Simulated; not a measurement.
Reaction (ligand exchange at a Ge–S bond): `[CH3][GeH2][SH]` + `C#CO` → `C#C[O][GeH2][CH3]` + H₂S

Calculated with an electronic-structure code (gas phase, PBE0-D4/def2-TZVP geometries, no zero-point term in ΔE). CCSD(T)/CBS adds triple-zeta CCSD(T) − MP2 to the extrapolated MP2 energy (def2 sets, frozen cores). This one scheme is used for every species. Functionals use def2-TZVPP. B3LYP here is the variant with VWN-RPA as its local correlation; programs differ in this. For Ge outer-core shells are correlated without core-valence functions, which leaves a few kJ/mol of doubt a bond. Scalar relativity is left out up to krypton. One conformer a species, not always the lowest.

`[CH3][GeH2][SH]`:

```xyz
9

C    -0.159    1.203    0.686
Ge    0.116   -0.634    0.110
S    -0.043   -0.594   -2.115
H    -0.095    1.267    1.773
H    -1.143    1.550    0.370
H     0.602    1.850    0.249
H    -0.958   -1.578    0.683
H     1.509   -1.155    0.514
H     0.171   -1.910   -2.271
```

`C#CO`:

```xyz
5

C     0.088   -0.823    0.744
C    -0.028   -0.051   -0.165
O    -0.163    0.726   -1.199
H     0.191   -1.502    1.554
H    -0.088    1.650   -0.933
```

`C#C[O][GeH2][CH3]`:

Cartesian coordinates in Å:
```
C -0.039 -1.138 -2.428
C 0.286 -1.285 -1.280
O 0.629 -1.447 -0.052
Ge 0.807 0.061 0.978
C -0.881 1.001 0.896
H -0.318 -1.040 -3.448
H 1.151 -0.540 2.344
H 1.977 0.844 0.365
H -1.133 1.193 -0.148
H -1.669 0.400 1.349
H -0.808 1.952 1.425
```

H₂S:

Cartesian coordinates in Å:
```
S -0.100 -0.598 0.127
H 0.224 0.468 0.873
H -0.124 0.130 -1.000
```

```
             level  ΔE (kcal/mol)  difference from CCSD(T)/CBS
            PBE-D4            0.5                          1.4
         r2SCAN-D4           -0.9                          0.0
           PBE0-D4            0.8                          1.7
          B3LYP-D4           -1.5                         -0.6
           ωB97M-V           -0.9                          0.0
               PBE            0.8                          1.7
            r2SCAN           -0.7                          0.2
              PBE0            1.1                          2.0
             B3LYP           -1.1                         -0.2
    MP2/def2-TZVPP           -1.7                         -0.8
   CCSD/def2-TZVPP           -1.6                         -0.7
CCSD(T)/def2-TZVPP           -1.7                         -0.8
     HF/def2-QZVPP           -2.4                         -1.5
    MP2/def2-QZVPP           -1.4                         -0.5
SCS-MP2/def2-QZVPP           -2.0                         -1.1
    CCSD/CBS(def2)           -0.9                          0.0
       CCSD(T)/CBS           -0.9                            0
```

Largest T1 diagnostic among the species: 0.013.

CCSD(T)/CBS has its own doubt, a few kJ/mol and more with outer-core shells, so smaller differences from it don't rank the levels.

Wall times of runs on species here (3 to 11 atoms): PBE-D4/def2-TZVPP single point (4 runs), 0.2 to 2.2 s each on 2 to 4 threads; PBE0-D4/def2-TZVPP single point (4 runs), 0.25 to 2.8 s each on 2 to 4 threads; r2SCAN-D4/def2-TZVPP single point (4 runs), 0.45 to 4.4 s each on 2 to 4 threads; wB97M-V/def2-TZVPP single point (4 runs), 0.7 to 11 s each on 2 to 4 threads; PBE0-D4/def2-TZVP relaxation (4 runs), 0.6 to 26 s each on 2 to 4 threads; MP2/def2-QZVPP single point, 25 s on 4 threads. They ran on AMD EPYC 7R13 or Arm Neoverse V2 (where recorded). Some hosts were shared, and the program was a development build.
